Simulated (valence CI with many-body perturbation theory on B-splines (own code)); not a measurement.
Mc⁷⁵⁺: input, log and results

Calculated by configuration interaction combined with many-body perturbation theory (CI+MBPT): four valence electrons over a frozen Dirac-Fock core [Kr], a basis of 7 s, 7 p, 8 d, 6 f, 4 g, 1 h functions for each j, with the one-electron correlation potential Σ1 (screened to all orders), the two-electron term Σ2, the three-electron term Σ3, Breit, model QED; selected single and double excitations, second order for the rest, scaled by the run's own slope (own B-spline code, finite nucleus).

Command, and the settings that its task file holds:

```sh
python run_cv.py task.json out
```

```
atom Mc  Z=115  mass_number=290  rms_radius_fm=6.1036
core [Kr]
valence 4d4
avg = 1
basis = M
beyond = 1
breit = 1
cap = 32000
capref = 2200
cscale = 1
de = 0.0
dress = 0
eps = 2e-08
extrap = 1
h = 0.27
hh = 1
l2 = 3
lcore = 6
maxit = 60
n2 = 5
natural = 1
nlev = 190
nno = [4, 4, 5, 4, 3, 1]
nroot = 40
nsp = [3, 3, 3, 2, 1, 0]
pt2 = 1
qed = 1
rpa = 1
s1 = 1
s2 = 1
s3 = 1
screen = 1
tol = 2e-05
whole = 1
```

It took 38 s on 1 thread of Intel(R) Xeon(R) Processor @ 2.30GHz, on a shared host.

Log. The first blocks belong to the next ion, which gives the ionisation energy. Fields: 2J, parity (1 odd), roots, reference size, generating configurations, candidates as configurations/state functions, variational space P, stored matrix elements, Davidson steps; e2 is the range of second-order energies in hartree. The first line gives the box (bohr), its intervals, the orbitals and the steps of their self-consistent field. Window is the range of levels sought, series limit the energy at which the first omitted orbital would enter, core excitation an estimate of the first excitation out of the core, left out the lowest levels not solved, and shifts from estimates the range by which levels moved from their first estimate, all in cm⁻¹.

```
rmax 2.0 intervals 55 orbitals 59 references ['4d4', '4d3 4f', '4d2 4f2', '4d3 5s', '4d 4f3'] scf 3 t 0.8
2J=3 par=0 roots 2 ref 43 generators 2 cand 1678/4147 P 872/2146 nnz 0 it 4
2J=3 par=0 roots 2 ref 43 generators 5 cand 2366/6138 P 1186/3021 nnz 2.4e+06 it 4
   second order: generators 9 cand 2785/6927 e2 -0.00001 -0.00000
reference levels 1500, estimated 65, window 4255725 1/cm; series limit 29881656, core excitation 2659828
2J=0 par=0 roots 4 ref 34 generators 8 cand 6713/16665 P 2018/3967 nnz 2.9e+06 it 4
2J=0 par=0 roots 4 ref 34 generators 10 cand 5963/15232 P 2522/5279 nnz 3.9e+06 it 5
   second order: generators 11 cand 5459/13920 e2 -0.00002 -0.00001
2J=2 par=0 roots 4 ref 58 generators 4 cand 4531/27166 P 1229/6399 nnz 9.5e+06 it 5
2J=2 par=0 roots 4 ref 58 generators 9 cand 6955/46889 P 2147/11196 nnz 2.4e+07 it 5
   second order: generators 10 cand 6037/42092 e2 -0.00004 -0.00002
2J=8 par=0 roots 6 ref 110 generators 4 cand 4719/50353 P 813/6396 nnz 1e+07 it 4
2J=8 par=0 roots 6 ref 110 generators 11 cand 7417/87572 P 2222/17576 nnz 6.1e+07 it 5
   second order: generators 12 cand 6008/76392 e2 -0.00005 -0.00002
2J=4 par=0 roots 7 ref 105 generators 5 cand 4752/41963 P 898/6399 nnz 9.5e+06 it 5
2J=4 par=0 roots 7 ref 105 generators 11 cand 7391/73096 P 2362/17157 nnz 5.4e+07 it 7
   second order: generators 12 cand 5927/62338 e2 -0.00005 -0.00002
2J=6 par=0 roots 6 ref 98 generators 4 cand 4747/49315 P 774/6394 nnz 1e+07 it 5
2J=6 par=0 roots 6 ref 98 generators 9 cand 7460/86172 P 2154/17867 nnz 6.3e+07 it 6
   second order: generators 11 cand 6080/74699 e2 -0.00004 -0.00002
2J=10 par=0 roots 2 ref 81 generators 2 cand 2093/13274 P 827/6394 nnz 1.1e+07 it 4
2J=10 par=0 roots 2 ref 81 generators 5 cand 6427/73198 P 1733/13139 nnz 3.9e+07 it 5
   second order: generators 8 cand 6319/71130 e2 -0.00004 -0.00004
2J=12 par=0 roots 2 ref 68 generators 2 cand 1752/9403 P 1100/6395 nnz 1.1e+07 it 4
2J=12 par=0 roots 2 ref 68 generators 5 cand 5884/58743 P 1793/10473 nnz 2.5e+07 it 5
   second order: generators 8 cand 5940/58321 e2 -0.00003 -0.00003
2J=8 par=1 roots 2 ref 144 generators 4 cand 4702/58025 P 854/6395 nnz 8e+06 it 4
2J=8 par=1 roots 2 ref 144 generators 8 cand 6534/79614 P 1772/15108 nnz 4.2e+07 it 5
   second order: generators 8 cand 5616/70901 e2 -0.00010 -0.00003
2J=4 par=1 roots 1 ref 140 generators 2 cand 2315/19199 P 921/6396 nnz 1e+07 it 5
2J=4 par=1 roots 1 ref 140 generators 6 cand 5738/55656 P 1278/8817 nnz 1.9e+07 it 4
   second order: generators 7 cand 6948/72427 e2 -0.00005 -0.00005
2J=6 par=1 roots 1 ref 155 generators 3 cand 4768/57931 P 879/6393 nnz 9.9e+06 it 5
2J=6 par=1 roots 1 ref 155 generators 6 cand 5781/65609 P 1263/9509 nnz 2.2e+07 it 5
   second order: generators 7 cand 6964/85604 e2 -0.00006 -0.00006
left out: unestimated 6174197, estimated 4695120, shifts from estimates -27 to 59
operators 2.4
```

The Davidson iterations converged.

The last digits are not significant, and no measured levels were compared; by estimate large intervals hold to a few tenths of a per cent, small ones and those within an open d or f shell to about a per cent. Excitations out of the core, of the other parity, are not computed and may begin above about 264 eV (a cautious bound); beyond it only levels of the ground parity were kept, without lifetimes. The start configuration was taken from a lighter ion of the sequence.

```
Valence energy                            : -910.3223 hartree
Ionisation energy                         : 6034.7 eV
Reference configurations for the orbitals : 4d4, 4d3 4f, 4d2 4f2, 4d3 5s, 4d 4f3
Radial orbitals                           : 59
Box radius                                : 1.965 bohr
Largest variational space                 : 17867
Lowest levels                             : (4d3/2^4) J=0 0, (4d3/2^3 4d5/2) J=1 1404600, (4d3/2^3 4d5/2) J=4 1476800, (4d3/2^3 4d5/2) J=2 1502300, (4d3/2^3 4d5/2) J=3 1518000, (4d3/2^2 4d5/2^2) J=2 [a] 2855100, (4d3/2^2 4d5/2^2) J=0 [a] 2861800, (4d3/2^2 4d5/2^2) J=4 [a] 2881500, (4d3/2^2 4d5/2^2) J=3 [a] 2891700, (4d3/2^2 4d5/2^2) J=5 2911700, (4d3/2^2 4d5/2^2) J=6 2931500, (4d3/2^2 4d5/2^2) J=1 2947000, (4d3/2^2 4d5/2^2) J=3 [b] 2955800, (4d3/2^2 4d5/2^2) J=4 [b] 2967200 cm⁻¹
```

Levels are named by their leading jj configuration (3d3/2^4 stands for four electrons in 3d with j = 3/2), which in mixed levels can hold well under half, so a name can repeat and another be missing. Letters in brackets count levels of one name in rising energy.
